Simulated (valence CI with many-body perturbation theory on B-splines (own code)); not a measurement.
**Forbidden lines of Ts XXXV**

Calculated by valence CI with perturbative core correlation (CI+MBPT): five valence electrons over a frozen Dirac-Fock core [Xe] 4f14 5d10, radial functions for each j: 7 s, 7 p, 7 d, 7 f, 4 g, 2 h, with the one-electron correlation potential Σ1, the two-electron term Σ2, the three-electron term Σ3, Breit, model QED; selected CI, second order for the rest, scaled by the run's own slope (own B-spline code, finite nucleus).

No measured spectrum was set against this ion. As an estimate, large intervals hold to a few tenths of a per cent, small ones and those within an open d or f shell to about a per cent. Core correlation moves these levels by up to 20000 cm⁻¹, and in measured spectra 5 to 20 % of such shifts remained as error; rates that hang on mixing are uncertain with them. Among the levels kept, up to 340 cm⁻¹ of a level comes from second order outside the variational space, and about a tenth of that is noise between levels of different J, which matters for small intervals. The start configuration was taken from a lighter ion of the sequence.

Lines 51 to 100 of 120 in falling wavelength, among levels below 213360 cm⁻¹, chosen from the decays that carry over 1 % of a level's rate. Wavelengths and rates use the calculated energies. Electric multipoles are in the length gauge, E1 and E2 with the static RPA response of the core. Weak lines are less certain than strong ones. Lines between different terms over intervals too small for the method are left out, as are lines whose strength nearly cancels. The highest levels of a list are the least certain.

Levels are named by their leading jj configuration (3d3/2^4 stands for four electrons in 3d with j = 3/2), which in mixed levels can hold well under half, so a name can repeat and another be missing. Letters in brackets count levels of one name in rising energy.

| λ vac (Å) | Upper | Lower | Type | A (s⁻¹) | Branch % |
| --- | --- | --- | --- | --- | --- |
| 1439 | (5f5/2^3 5f7/2^2) J=9/2 [d] | (5f5/2^4 5f7/2) J=11/2 [b] | M1 | 8.70e+02 | 3.4 |
| 1413 | (5f5/2^3 5f7/2^2) J=11/2 [a] | (5f5/2^4 5f7/2) J=11/2 [a] | M1 | 5.73e+03 | 34.9 |
| 1405 | (5f5/2^3 5f7/2^2) J=13/2 [a] | (5f5/2^4 5f7/2) J=13/2 | M1 | 8.42e+03 | 62.1 |
| 1383 | (5f5/2^3 5f7/2 6s) J=3/2 | (5f5/2^4 6s) J=3/2 | M1 | 4.64e+03 | 1.8 |
| 1356 | (5f5/2^3 5f7/2^2) J=5/2 [b] | (5f5/2^4 5f7/2) J=7/2 [b] | M1 | 2.57e+03 | 10.5 |
| 1340 | (5f5/2^3 5f7/2^2) J=13/2 [a] | (5f5/2^4 5f7/2) J=11/2 [a] | M1 | 4.88e+03 | 36.0 |
| 1326 | (5f5/2^4 5f7/2) J=7/2 [a] | (5f5/2^5) J=5/2 | M1 | 1.68e+04 | 100.0 |
| 1316 | (5f5/2^3 5f7/2^2) J=11/2 [b] | (5f5/2^4 5f7/2) J=9/2 [b] | M1 | 9.12e+02 | 13.8 |
| 1310 | (5f5/2^3 5f7/2^2) J=7/2 [b] | (5f5/2^4 5f7/2) J=7/2 [b] | M1 | 1.99e+03 | 14.1 |
| 1301 | (5f5/2^3 5f7/2^2) J=11/2 [a] | (5f5/2^4 5f7/2) J=9/2 [a] | M1 | 1.01e+04 | 61.8 |
| 1289 | (5f5/2^3 5f7/2^2) J=15/2 [a] | (5f5/2^4 5f7/2) J=15/2 | M1 | 1.31e+04 | 88.3 |
| 1284 | (5f5/2^3 5f7/2^2) J=9/2 [b] | (5f5/2^4 5f7/2) J=7/2 [b] | M1 | 4.24e+03 | 25.3 |
| 1239 | (5f5/2^4 5f7/2) J=7/2 [c] | (5f5/2^4 5f7/2) J=9/2 [a] | M1 | 4.70e+02 | 20.0 |
| 1236 | (5f5/2^4 5f7/2) J=5/2 [a] | (5f5/2^5) J=5/2 | M1 | 1.44e+04 | 100.0 |
| 1236 | (5f5/2^3 5f7/2^2) J=11/2 [c] | (5f5/2^4 5f7/2) J=9/2 [b] | M1 | 3.21e+03 | 25.1 |
| 1204 | (5f5/2^3 5f7/2^2) J=3/2 [a] | (5f5/2^4 5f7/2) J=1/2 | M1 | 1.33e+04 | 56.0 |
| 1202 | (5f5/2^3 5f7/2^2) J=9/2 [c] | (5f5/2^4 5f7/2) J=7/2 [b] | M1 | 4.99e+03 | 43.9 |
| 1188 | (5f5/2^3 5f7/2 6s) J=9/2 | (5f5/2^4 6s) J=7/2 | M1 | 1.47e+04 | 31.2 |
| 1184 | (5f5/2^4 5f7/2) J=3/2 [a] | (5f5/2^5) J=5/2 | M1 | 8.69e+03 | 100.0 |
| 1172 | (5f5/2^3 5f7/2^2) J=5/2 [a] | (5f5/2^4 5f7/2) J=3/2 [a] | M1 | 9.58e+03 | 26.4 |
| 1171 | (5f5/2^3 5f7/2^2) J=1/2 | (5f5/2^4 5f7/2) J=1/2 | M1 | 3.59e+03 | 14.9 |
| 1167 | (5f5/2^3 5f7/2^2) J=17/2 [a] | (5f5/2^4 5f7/2) J=15/2 | M1 | 1.14e+04 | 100.0 |
| 1145 | (5f5/2^3 5f7/2^2) J=15/2 [b] | (5f5/2^4 5f7/2) J=13/2 | M1 | 7.75e+03 | 99.2 |
| 1125 | (5f5/2^3 5f7/2^2) J=5/2 [a] | (5f5/2^4 5f7/2) J=5/2 [a] | M1 | 1.46e+04 | 40.2 |
| 1109 | (5f5/2^3 5f7/2^2) J=7/2 [b] | (5f5/2^4 5f7/2) J=9/2 [a] | M1 | 9.08e+03 | 64.4 |
| 1099 | (5f5/2^3 5f7/2^2) J=9/2 [c] | (5f5/2^4 5f7/2) J=11/2 [a] | M1 | 1.97e+03 | 17.4 |
| 1099 | (5f5/2^3 5f7/2^2) J=11/2 [b] | (5f5/2^4 5f7/2) J=13/2 | M1 | 8.73e+02 | 13.3 |
| 1099 | (5f5/2^3 5f7/2^2) J=9/2 [a] | (5f5/2^4 5f7/2) J=7/2 [a] | M1 | 2.98e+04 | 90.8 |
| 1097 | (5f5/2^3 5f7/2^2) J=3/2 [a] | (5f5/2^4 5f7/2) J=3/2 [a] | M1 | 7.80e+03 | 32.9 |
| 1090 | (5f5/2^3 5f7/2^2) J=9/2 [b] | (5f5/2^4 5f7/2) J=9/2 [a] | M1 | 3.31e+03 | 19.8 |
| 1085 | (5f5/2^3 5f7/2^2) J=13/2 [b] | (5f5/2^4 5f7/2) J=13/2 | M1 | 1.50e+03 | 18.6 |
| 1081 | (5f5/2^4 5f7/2) J=1/2 | (5f5/2^5) J=5/2 | E2 | 5.46e+00 | 17.5 |
| 1078 | (5f5/2^3 5f7/2^2) J=9/2 [d] | (5f5/2^4 5f7/2) J=7/2 [b] | M1 | 1.13e+03 | 4.4 |
| 1073 | (5f5/2^3 5f7/2^2) J=17/2 [b] | (5f5/2^4 5f7/2) J=13/2 | E2 | 2.57e-01 | 4.0 |
| 1070 | (5f5/2^3 5f7/2^2) J=1/2 | (5f5/2^4 5f7/2) J=3/2 [a] | M1 | 2.01e+04 | 83.2 |
| 1063 | (5f5/2^3 5f7/2^2) J=5/2 [c] | (5f5/2^4 5f7/2) J=7/2 [b] | M1 | 1.85e+03 | 9.6 |
| 1060 | (5f5/2^3 5f7/2^2) J=5/2 [a] | (5f5/2^4 5f7/2) J=7/2 [a] | M1 | 1.14e+04 | 31.3 |
| 1058 | (5f5/2^3 5f7/2^2) J=11/2 [b] | (5f5/2^4 5f7/2) J=11/2 [a] | M1 | 3.17e+03 | 48.2 |
| 1058 | (5f5/2^3 5f7/2^2) J=13/2 [c] | (5f5/2^4 5f7/2) J=13/2 | M1 | 2.45e+02 | 4.1 |
| 1057 | (5f5/2^3 5f7/2 6s) J=7/2 | (5f5/2^4 6s) J=7/2 | M1 | 1.18e+04 | 16.3 |
| 1055 | (5f5/2^3 5f7/2^2) J=3/2 [a] | (5f5/2^4 5f7/2) J=5/2 [a] | M1 | 1.86e+03 | 7.8 |
| 1049 | (5f5/2^3 5f7/2^2) J=7/2 [a] | (5f5/2^4 5f7/2) J=5/2 [a] | M1 | 1.73e+04 | 65.6 |
| 1046 | (5f5/2^3 5f7/2^2) J=13/2 [b] | (5f5/2^4 5f7/2) J=11/2 [a] | M1 | 9.17e+02 | 11.4 |
| 1031 | (5f5/2^3 5f7/2^2) J=9/2 [c] | (5f5/2^4 5f7/2) J=9/2 [a] | M1 | 8.87e+02 | 7.8 |
| 1021 | (5f5/2^3 5f7/2^2) J=13/2 [c] | (5f5/2^4 5f7/2) J=11/2 [a] | M1 | 4.26e+03 | 72.0 |
| 1006 | (5f5/2^3 5f7/2^2) J=11/2 [c] | (5f5/2^4 5f7/2) J=11/2 [a] | M1 | 1.38e+03 | 10.8 |
| 994.9 | (5f5/2^3 5f7/2^2) J=9/2 [d] | (5f5/2^4 5f7/2) J=11/2 [a] | M1 | 6.40e+03 | 25.1 |
| 994.5 | (5f5/2^3 5f7/2^2) J=11/2 [b] | (5f5/2^4 5f7/2) J=9/2 [a] | M1 | 7.69e+02 | 11.7 |
| 993.9 | (5f5/2^3 5f7/2^2) J=19/2 | (5f5/2^4 5f7/2) J=15/2 | E2 | 1.19e+00 | 2.5 |
| 992.0 | (5f5/2^3 5f7/2^2) J=7/2 [a] | (5f5/2^4 5f7/2) J=7/2 [a] | M1 | 5.85e+03 | 22.2 |

The run behind this took 25 min of wall time on one thread of Intel Xeon at 2.3 GHz. The host was shared with other jobs.
